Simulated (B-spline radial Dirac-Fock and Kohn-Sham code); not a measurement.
## What relativity does to the binding energies of Pu⁶⁺

System: plutonium as Pu⁶⁺, configuration 1s2 2s2 2p6 3s2 3p6 3d10 4s2 4p6 4d10 4f14 5s2 5p6 5d10 5f3 6s2 6p5.

Both columns are ΔSCF binding energies of the configuration average from a radial finite-basis atomic code: non-relativistic Hartree-Fock with a point nucleus, and Dirac-Fock with a finite nucleus and the Coulomb interaction alone, averaged over the two j levels with weights 2j+1.

| shell | Hartree-Fock (eV) | Dirac-Fock (eV) | shift (eV) | shift (%) |
| --- | --- | --- | --- | --- |
| 1s | 105741.2 | 122661.4 | +16920.26 | +16.00 |
| 2s | 18625.6 | 23311.5 | +4685.87 | +25.16 |
| 2p | 18009.4 | 19625.3 | +1615.91 | +8.97 |
| 3s | 4844.4 | 6052.4 | +1207.96 | +24.94 |
| 3p | 4542.4 | 5005.3 | +462.84 | +10.19 |
| 3d | 3984.4 | 3951.8 | -32.60 | -0.82 |
| 4s | 1330.3 | 1659.7 | +329.36 | +24.76 |
| 4p | 1188.7 | 1308.4 | +119.71 | +10.07 |
| 4d | 926.5 | 912.4 | -14.14 | -1.53 |
| 4f | 561.1 | 517.8 | -43.24 | -7.71 |
| 5s | 364.4 | 444.3 | +79.91 | +21.93 |
| 5d | 202.3 | 194.7 | -7.62 | -3.77 |
| 5f | 89.03 | 79.77 | -9.26 | -10.40 |
| 6s | 110.5 | 128.1 | +17.57 | +15.90 |
| 6p | 90.71 | 95.00 | +4.28 | +4.72 |

Relativity binds 1s, 2s, 2p, 3s, 3p, 4s, 4p, 5s, 6s, 6p more strongly, among those listed most of all 2s in relative terms, and 3d, 4d, 4f, 5d, 5f more weakly, because the contracted s and p shells screen the nucleus better.

Values without a named source are computed, but for edge energies of neutral atoms, which are taken from tables.
